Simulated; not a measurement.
Geometry optimisation of C2H5InOS (`O/C=[C](\S)[InH2]`).

```yaml
crystal:
  periodic: [false, false, false]
  atoms:
    - {symbol: O, position_ang: [-0.025360, -1.159080, 2.289600]}
    - {symbol: C, position_ang: [-0.223330, -0.184330, 1.374260]}
    - {symbol: C, position_ang: [0.018140, -0.234140, 0.064280]}
    - {symbol: S, position_ang: [0.765050, -1.679550, -0.671860]}
    - {symbol: In, position_ang: [-0.185590, 1.515370, -1.229550]}
    - {symbol: H, position_ang: [0.335390, -1.945300, 1.856710]}
    - {symbol: H, position_ang: [-0.647410, 0.711210, 1.823000]}
    - {symbol: H, position_ang: [0.493280, -1.337910, -1.935220]}
    - {symbol: H, position_ang: [-1.305620, 2.794400, -0.894540]}
    - {symbol: H, position_ang: [0.775430, 1.519330, -2.676680]}
basis:
  gaussian: {orbitals: def2-TZVP}
hamiltonian: {xc: pbe0, dispersion: d4}
relax: {f_tol: 0.005, max_steps: 150}
```

```sh
$ dft run in.yaml --threads 4 --pin off --events-out ev --progress --plain --max-ram 10444MiB
```

Output, abridged:

```
Functional definition: PBE0
mean field -20203.67819891 eV, -742.4714792651 hartree, gradient 3.5e-5 eV, S^2 0.000000; 0 other end points of the search recorded, 0 dependent functions left out
relax step   1: F+E_penalty+E_count = -20203.89654907 eV  Δ(F+E_penalty+E_count) = +0.000e0 eV  max|allowed force component| = 1.067e0 eV/Å  Δτ_max = 0.0000 Å  (32 SCF iters, accepted)
mean field -20203.75285780 eV, -742.4742229288 hartree, gradient 1.8e-5 eV, S^2 0.000000; 0 other end points of the search recorded, 0 dependent functions left out
relax step   2: F+E_penalty+E_count = -20203.97398473 eV  Δ(F+E_penalty+E_count) = -7.744e-2 eV  max|allowed force component| = 4.175e-1 eV/Å  Δτ_max = 0.1949 Å  (32 SCF iters, accepted)
mean field -20203.79411694 eV, -742.4757391740 hartree, gradient 2.6e-5 eV, S^2 0.000000; 0 other end points of the search recorded, 0 dependent functions left out
relax step   3: F+E_penalty+E_count = -20204.01502696 eV  Δ(F+E_penalty+E_count) = -4.104e-2 eV  max|allowed force component| = 5.779e-1 eV/Å  Δτ_max = 0.1301 Å  (32 SCF iters, accepted)
mean field -20203.81895712 eV, -742.4766520339 hartree, gradient 2.0e-5 eV, S^2 0.000000; 0 other end points of the search recorded, 0 dependent functions left out
relax step   4: F+E_penalty+E_count = -20204.03907914 eV  Δ(F+E_penalty+E_count) = -2.405e-2 eV  max|allowed force component| = 9.262e-1 eV/Å  Δτ_max = 0.1934 Å  (31 SCF iters, accepted)
mean field -20203.84672937 eV, -742.4776726452 hartree, gradient 2.4e-5 eV, S^2 0.000000; 0 other end points of the search recorded, 0 dependent functions left out
relax step   5: F+E_penalty+E_count = -20204.06749466 eV  Δ(F+E_penalty+E_count) = -2.842e-2 eV  max|allowed force component| = 4.402e-1 eV/Å  Δτ_max = 0.2000 Å  (32 SCF iters, accepted)
mean field -20203.87175892 eV, -742.4785924642 hartree, gradient 1.0e-5 eV, S^2 0.000000; 0 other end points of the search recorded, 0 dependent functions left out
relax step   6: F+E_penalty+E_count = -20204.09215667 eV  Δ(F+E_penalty+E_count) = -2.466e-2 eV  max|allowed force component| = 2.542e-1 eV/Å  Δτ_max = 0.1445 Å  (33 SCF iters, accepted)
mean field -20203.87640555 eV, -742.4787632247 hartree, gradient 1.4e-5 eV, S^2 0.000000; 0 other end points of the search recorded, 0 dependent functions left out
relax step   7: F+E_penalty+E_count = -20204.09672482 eV  Δ(F+E_penalty+E_count) = -4.568e-3 eV  max|allowed force component| = 1.806e-1 eV/Å  Δτ_max = 0.0519 Å  (33 SCF iters, accepted)
mean field -20203.87899874 eV, -742.4788585228 hartree, gradient 1.8e-5 eV, S^2 0.000000; 0 other end points of the search recorded, 0 dependent functions left out
relax step   8: F+E_penalty+E_count = -20204.09918956 eV  Δ(F+E_penalty+E_count) = -2.465e-3 eV  max|allowed force component| = 1.799e-1 eV/Å  Δτ_max = 0.0868 Å  (32 SCF iters, accepted)
mean field -20203.88209257 eV, -742.4789722187 hartree, gradient 1.4e-5 eV, S^2 0.000000; 0 other end points of the search recorded, 0 dependent functions left out
relax step   9: F+E_penalty+E_count = -20204.10225115 eV  Δ(F+E_penalty+E_count) = -3.062e-3 eV  max|allowed force component| = 8.803e-2 eV/Å  Δτ_max = 0.0321 Å  (33 SCF iters, accepted)
mean field -20203.88271592 eV, -742.4789951265 hartree, gradient 1.4e-5 eV, S^2 0.000000; 0 other end points of the search recorded, 0 dependent functions left out
relax step  10: F+E_penalty+E_count = -20204.10287912 eV  Δ(F+E_penalty+E_count) = -6.280e-4 eV  max|allowed force component| = 3.720e-2 eV/Å  Δτ_max = 0.0368 Å  (33 SCF iters, accepted)
mean field -20203.88294480 eV, -742.4790035376 hartree, gradient 1.4e-5 eV, S^2 0.000000; 0 other end points of the search recorded, 0 dependent functions left out
relax step  11: F+E_penalty+E_count = -20204.10309616 eV  Δ(F+E_penalty+E_count) = -2.170e-4 eV  max|allowed force component| = 2.568e-2 eV/Å  Δτ_max = 0.0243 Å  (33 SCF iters, accepted)
mean field -20203.88304983 eV, -742.4790073974 hartree, gradient 1.4e-5 eV, S^2 0.000000; 0 other end points of the search recorded, 0 dependent functions left out
relax step  12: F+E_penalty+E_count = -20204.10319671 eV  Δ(F+E_penalty+E_count) = -1.005e-4 eV  max|allowed force component| = 1.223e-2 eV/Å  Δτ_max = 0.0191 Å  (34 SCF iters, accepted)
mean field -20203.88305772 eV, -742.4790076874 hartree, gradient 1.4e-5 eV, S^2 0.000000; 0 other end points of the search recorded, 0 dependent functions left out
relax step  13: F+E_penalty+E_count = -20204.10320894 eV  Δ(F+E_penalty+E_count) = -1.224e-5 eV  max|allowed force component| = 1.337e-2 eV/Å  Δτ_max = 0.0107 Å  (33 SCF iters, accepted)
mean field -20203.88307362 eV, -742.4790082717 hartree, gradient 1.4e-5 eV, S^2 0.000000; 0 other end points of the search recorded, 0 dependent functions left out
relax step  14: F+E_penalty+E_count = -20204.10322978 eV  Δ(F+E_penalty+E_count) = -2.084e-5 eV  max|allowed force component| = 1.048e-2 eV/Å  Δτ_max = 0.0046 Å  (35 SCF iters, accepted)
mean field -20203.88307996 eV, -742.4790085047 hartree, gradient 1.4e-5 eV, S^2 0.000000; 0 other end points of the search recorded, 0 dependent functions left out
relax step  15: F+E_penalty+E_count = -20204.10323177 eV  Δ(F+E_penalty+E_count) = -1.982e-6 eV  max|allowed force component| = 5.809e-3 eV/Å  Δτ_max = 0.0010 Å  (35 SCF iters, accepted)
mean field -20203.88307600 eV, -742.4790083592 hartree, gradient 1.4e-5 eV, S^2 0.000000; 0 other end points of the search recorded, 0 dependent functions left out
relax step  16: F+E_penalty+E_count = -20204.10323309 eV  Δ(F+E_penalty+E_count) = -1.323e-6 eV  max|allowed force component| = 1.279e-3 eV/Å  Δτ_max = 0.0010 Å  (35 SCF iters, accepted)
mean field -20203.88307600 eV, -742.4790083592 hartree, gradient 1.4e-5 eV, S^2 0.000000; 1 other end points of the search recorded, 0 dependent functions left out
Total energy: -20204.10327554 eV, -742.4871005430 hartree
Atom 0 at    -0.155183    -1.182048     2.050842 Å, force    -0.000206     0.001153    -0.000210 eV/Å
Atom 1 at    -0.300345    -0.169504     1.200030 Å, force     0.000567    -0.000995    -0.000264 eV/Å
Atom 2 at     0.181455    -0.101040    -0.058492 Å, force     0.000118    -0.000790     0.000086 eV/Å
Atom 3 at     1.194985    -1.477267    -0.566871 Å, force    -0.000315     0.001279     0.000774 eV/Å
Atom 4 at    -0.139239     1.645692    -1.222860 Å, force     0.000062    -0.000238     0.000027 eV/Å
Atom 5 at     0.366450    -1.861492     1.579955 Å, force    -0.000095     0.000035    -0.000206 eV/Å
Atom 6 at    -0.876297     0.643086     1.635487 Å, force     0.000196    -0.000315     0.000125 eV/Å
Atom 7 at     0.296198    -2.122892    -1.332128 Å, force    -0.000336    -0.000260    -0.000384 eV/Å
Atom 8 at    -1.069525     2.890676    -0.472295 Å, force    -0.000063     0.000099    -0.000019 eV/Å
Atom 9 at     0.501481     1.734789    -2.813668 Å, force     0.000070     0.000031     0.000071 eV/Å
Dipole moment:    -0.142811    -0.041001    -0.086287 e Å
```

Run time 92 s (4 threads of an Intel Xeon Platinum 8259CL on a shared host); peak host memory 0.66 GiB.
